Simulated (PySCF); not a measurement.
A species of formula C12H14 has this rotational fingerprint, computed with PBE0-D3(BJ)/def2-SVP geometry optimisation, gas phase in PySCF:

- Rotational constants: A = 1518, B = 742.1, C = 582.7 MHz
- Dipole components: |μa| = 0.30 D, |μb| = 0.15 D, |μc| = 0.00 D
- Inertial defect: -146.68 u·Å²
- κ: -0.66

Question: Which structure is it? (One computed conformer of each.)
A. `C#C[C@@H]1C[C@]2(C#CC)C[C@H]1[C@@H]2C`
B. `[CH:1]#[C:2][C@@H:3]([CH:4]=[CH2:5])[C:6]1=[CH:7][C@H:8]2[CH2:9][CH2:10][C@@H:11]1[CH2:12]2` with C2–C3–C4–C5 -124°, C2–C3–C6–C7 -132°
C. `[cH:1]1[cH:2][c:3]2[c:4]([c:5]([CH:6]3[CH2:7][CH2:8][CH2:9][CH2:10]3)[cH:11]1)[CH2:12]2` with C4–C5–C6–C7 43°, C5–C6–C7–C8 -112°, C6–C7–C8–C9 -33°, C7–C8–C9–C10 43°, C8–C9–C10–C6 -36°

Answer: B. It is C#C[C@@H](C=C)C1=C[C@H]2CC[C@@H]1C2, an asymmetric top, point group C1. The candidates at the same level (rigid rotor, commonest isotopes):

| SMILES | A (MHz) | B (MHz) | C (MHz) | μa (D) | μb (D) | μc (D) | Δ (u·Å²) | point group | rotor |
| --- | --- | --- | --- | --- | --- | --- | --- | --- | --- |
| C#C[C@@H]1C[C@]2(C#CC)C[C@H]1[C@@H]2C | 1708 | 556.6 | 483.2 | 1.04 | 0.55 | 0.03 | -158.04 | C1 | asymmetric top |
| c1cc2c(c(C3CCCC3)c1)C2 | 2000 | 637.2 | 547.2 | 0.56 | 0.17 | 0.02 | -122.22 | C1 | asymmetric top |
| C#C[C@@H](C=C)C1=C[C@H]2CC[C@@H]1C2 | 1518 | 742.1 | 582.7 | 0.30 | 0.15 | 0.00 | -146.68 | C1 | asymmetric top |

`C#C[C@@H]1C[C@]2(C#CC)C[C@H]1[C@@H]2C` has B 25 % too low; `c1cc2c(c(C3CCCC3)c1)C2` has A 32 % too high. No structure here is proved a minimum.

Timing: 3 timed runs behind this (PBE0-D3(BJ)/def2-SVP geometry optimisation; inputs of 26 atoms) took 87 s to 3.2 min of wall time each, on 2 threads of various AMD EPYC and Intel Xeon processors. The hosts were shared with other jobs, which can slow a run.
